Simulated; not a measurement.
`C[S][SbH][CH3]` + `[F][ZnH]` → `[CH3][SbH2]` + `C[S][Zn][F]`  (redistribution)

Isolated molecules relaxed with PBE0-D4/def2-TZVP; ΔE leaves out vibrations. CCSD(T)/CBS is the MP2 limit (def2-TZVPP, def2-QZVPP) plus CCSD(T) − MP2 in def2-TZVPP, frozen cores. DFT in def2-TZVPP. B3LYP here is the variant with VWN-RPA as its local correlation; programs differ in this. Elements past krypton have def2 core potentials. For Sb outer-core shells are correlated without core-valence functions, which leaves a few kJ/mol of doubt a bond. Scalar relativity is left out up to krypton. One conformer a species, not always the lowest.

`C[S][SbH][CH3]`:

Z-matrix (Å, degrees):
```
C
S 1 1.814
H 1 1.090 2 111.8
H 1 1.090 2 111.5 3 -123.4
H 1 1.091 2 106.4 3 118.3
Sb 2 2.419 1 100.1 3 66.1
C 6 2.157 2 97.4 1 -113.0
H 6 1.711 2 92.5 1 153.4
H 7 1.090 6 108.7 2 77.6
H 7 1.092 6 109.3 2 -163.2
H 7 1.088 6 109.9 2 -42.4
```

`[F][ZnH]`:

```xyz
3

F     0.961    0.165   -1.354
Zn   -0.047   -0.008    0.066
H    -0.914   -0.157    1.289
```

`[CH3][SbH2]`:

Cartesian coordinates in Å:
```
C -0.858 -0.159 0.000
Sb 1.237 -0.506 0.401
H -1.241 -0.986 -0.598
H -1.395 -0.132 0.948
H -1.004 0.778 -0.532
H 1.522 1.086 0.959
H 1.739 -0.081 -1.178
```

`C[S][Zn][F]`:

Cartesian coordinates in Å:
```
C 0.631 0.569 0.786
S -0.705 1.041 -0.363
Zn -1.134 -0.810 -1.348
F -1.501 -2.314 -2.164
H 1.512 0.210 0.257
H 0.897 1.479 1.323
H 0.300 -0.175 1.509
```

```tsv
level	ΔE (kJ/mol)	difference from CCSD(T)/CBS
r2SCAN-D4	-16.8	3.2
PBE0-D4	-16.7	3.3
B3LYP-D4	-12.6	7.4
ωB97M-V	-17.4	2.6
B2PLYP	-19.3	0.7
PBE	-16.7	3.3
B3LYP	-20.7	-0.7
CCSD/def2-TZVPP	-22.9	-2.9
MP2/def2-QZVPP	-15.5	4.5
MP2/CBS(def2)	-15.1	4.9
CCSD(T)/CBS	-20.0	0
```

Largest T1 diagnostic among the species: 0.018.

From PBE to PBE0 (25 % exact exchange), in def2-TZVPP and without D4, ΔE moves by −4.5 kJ/mol. In def2-TZVPP, CCSD(T) changes the Hartree–Fock value by +14.4 kJ/mol (the triples alone add +3.1 kJ/mol) and MP2 by +19.3 kJ/mol.

Wall times of runs on species here (3 to 11 atoms): PBE0-D4/def2-TZVPP single point (4 runs), 0.81 to 3.1 s each; B3LYP-D4/def2-TZVPP single point (4 runs), 1.2 to 4.2 s each; B97M-V/def2-TZVPP single point (3 runs), 2.1 to 6.5 s each; MP2/def2-QZVPP single point (2 runs), 10 to 18 s each; PBE0-D4/def2-TZVP relaxation (4 runs), 4.9 to 40 s each; CCSD(T)/def2-TZVPP single point (2 runs), 18 s to 2.5 min each. They ran on 2 to 4 threads of various AMD EPYC and Arm Neoverse processors (where recorded). Some hosts were shared with other jobs. The program was a development build.
